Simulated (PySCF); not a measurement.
**[Gd(C4H4)2]−: from a saddle point downhill**

PySCF 2.14.0, RKS PBE0, Gd lcecp-1-SVP with ECP53, C def2-SVP, H def2-SVP; non-relativistic Hamiltonian with scalar-relativistic core potentials where named; density fitting; no spin-orbit coupling. Relaxed within the symmetry of its start, the geometry (D4) is

```xyz
17

Gd    0.0000    0.0000    0.0000
C     0.9941    0.2689    2.3743
C    -0.2689    0.9941    2.3743
C    -0.9941   -0.2689    2.3743
C     0.2689   -0.9941    2.3743
H     2.0350    0.5506    2.5502
H    -0.5506    2.0350    2.5502
H    -2.0350   -0.5506    2.5502
H     0.5506   -2.0350    2.5502
C     0.9941   -0.2689   -2.3743
C    -0.2689   -0.9941   -2.3743
C    -0.9941    0.2689   -2.3743
C     0.2689    0.9941   -2.3743
H     2.0350   -0.5506   -2.5502
H    -0.5506   -2.0350   -2.5502
H    -2.0350    0.5506   -2.5502
H     0.5506    2.0350   -2.5502
```

and its lowest harmonic modes are -129, -129, -70, -70, -18, 17 cm⁻¹ (negative: unstable). It was moved along the lowest mode and relaxed again.

Where does it end, and how much lower?

In C1, 0.131 eV lower, after 32 steps:
```xyz
17

Gd    0.2721   -0.6731   -0.0031
C     0.9405    0.2696    2.3264
C    -0.2451    0.9817    1.9385
C    -1.0455   -0.2153    2.1084
C     0.1664   -0.9612    2.5105
H     1.9898    0.5451    2.4741
H    -0.4487    1.9913    1.5708
H    -2.1135   -0.3851    2.2630
H     0.2968   -1.7982    3.2030
C     1.0122   -0.1324   -2.4043
C    -0.2196   -0.9234   -2.4933
C    -0.9793    0.2390   -2.0403
C     0.2417    1.0117   -1.9563
H     2.0234   -0.2631   -2.7986
H    -0.4896   -1.8151   -3.0658
H    -2.0416    0.4723   -1.9427
H     0.4803    2.0445   -1.6905
```

How do the contacts change?


```tsv
contact	saddle (Å)	end (Å)
Gd1–C2 (C4H4)	2.588	2.600
Gd1–C10 (C4H4)	2.588	2.570
Gd1–C4 (C4H4)	2.588	2.531
Gd1–C11 (C4H4)	2.588	2.551
```


No frequency check is given for the end, and other unstable modes may remain.

An lcecp potential fixes the number of 4f electrons, so in runs with it no electron can move into or out of that shell.

State: singlet in the valence, with the 4f electrons in the core potential.

Timing: 3 timed runs behind this (inputs of 17 atoms) needed 84 s to 6.5 min of wall time each, on 4 threads of Arm Neoverse V1. The hosts were shared with other jobs, which can slow a run.
